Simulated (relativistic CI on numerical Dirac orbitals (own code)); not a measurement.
## Inner-shell lines of S⁴⁺

These numbers are calculated, not measured: Dirac-Coulomb-Breit CI, KLI orbitals optimised for each configuration, a model potential for QED, unscaled Slater integrals (own radial code, finite nucleus).

Configuration list (outside the closed core 2s2 2p6): 1s2.3s2, 1s.3s2.3p, 1s.3s2.4p, 1s.3s.3p.4p, 1s2.3s.3p, 1s.3s.3p2. Levels of other configurations are missing.

The table holds the strongest lines. The upper levels have an inner-shell vacancy. Auger decay, open to those above the ionisation limit, is not computed, and radiative decays to configurations outside the model are missing too. Absolute energies can be off by a few tenths of a per cent, and with unscaled integrals term splittings come out 10 to 25 % too wide, so close lines can change order. LS names give the leading component, which can be well under half, for lower levels too. Brackets number the levels in order of energy.

```csv
E (eV),Upper,Lower,A (s⁻¹),gA (s⁻¹)
2479.78,1s.3s.3p2 1D_2 [19],1s2.3s.3p 1P°_1 [5],1.55e+12,7.76e+12
2481.22,1s.3s.3p2 3P_1 [14],1s2.3s.3p 3P°_2 [4],2.76e+12,8.28e+12
2481.26,1s.3s.3p2 3P_0 [13],1s2.3s.3p 3P°_1 [3],6.72e+12,6.72e+12
2481.31,1s.3s.3p2 3P_1 [14],1s2.3s.3p 3P°_1 [3],1.68e+12,5.03e+12
2481.33,1s.3s.3p2 3P_2 [15],1s2.3s.3p 3P°_2 [4],5.01e+12,2.51e+13
2481.35,1s.3s.3p2 3P_1 [14],1s2.3s.3p 3P°_0 [2],2.30e+12,6.89e+12
2481.42,1s.3s.3p2 3P_2 [15],1s2.3s.3p 3P°_1 [3],1.74e+12,8.68e+12
2482.32,1s.3s2.3p 1P°_1 [9],1s2.3s2 1S_0 [1],7.13e+12,2.14e+13
2484.59,1s.3s.3p2 1P_1 [25],1s2.3s.3p 1P°_1 [5],1.03e+13,3.08e+13
2485.14,1s.3s.3p2 3D_3 [16],1s2.3s.3p 3P°_2 [4],3.38e+12,2.36e+13
2485.16,1s.3s.3p2 3D_2 [17],1s2.3s.3p 3P°_2 [4],8.66e+11,4.33e+12
2485.25,1s.3s.3p2 3D_2 [17],1s2.3s.3p 3P°_1 [3],2.50e+12,1.25e+13
2485.31,1s.3s.3p2 3D_1 [18],1s2.3s.3p 3P°_0 [2],1.84e+12,5.53e+12
2488.16,1s.3s.3p2 3S_1 [20],1s2.3s.3p 3P°_2 [4],1.81e+12,5.43e+12
2491.05,1s.3s.3p2 3P_2 [24],1s2.3s.3p 3P°_2 [4],1.26e+12,6.28e+12
2518.28,1s.3s2.4p 1P°_1 [29],1s2.3s2 1S_0 [1],1.44e+12,4.33e+12
2518.38,1s.3s.3p.4p 3D_3 [44],1s2.3s.3p 3P°_2 [4],1.48e+12,1.04e+13
2518.38,1s.3s.3p.4p 3D_2 [43],1s2.3s.3p 3P°_1 [3],1.08e+12,5.39e+12
2519.20,1s.3s.3p.4p 1D_2 [62],1s2.3s.3p 1P°_1 [5],1.34e+12,6.69e+12
2519.26,1s.3s.3p.4p 1P_1 [63],1s2.3s.3p 1P°_1 [5],1.85e+12,5.55e+12
```

The calculation behind this took 0.3 s of wall time on one thread (processor not recorded).
